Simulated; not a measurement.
S V, configuration [He] 2s1 2p6 3s2 4f1 (not the ground configuration). Method: non-relativistic Kohn-Sham, exchange-only r2SCAN, spin-polarised, spherical densities, point nucleus; open shells are filled with parallel spins first; meta-GGA in the generalised Kohn-Sham scheme; computed with a radial shooting solver on a logarithmic mesh with Libxc functionals.

X-ray form factor f0, the Fourier transform of the density (f0(0) = 12):

sin(theta)/lambda (1/angstrom),f0 (electrons)
0.05,11.665
0.1,10.920
0.15,10.166
0.2,9.524
0.25,8.945
0.3,8.394
0.4,7.393
0.5,6.559
0.6,5.840
0.8,4.566
1,3.497
1.25,2.542
1.5,1.961
2,1.416

Cost: the run behind this took 0.09 s on one thread of Arm Neoverse V2. The host was shared with other jobs.
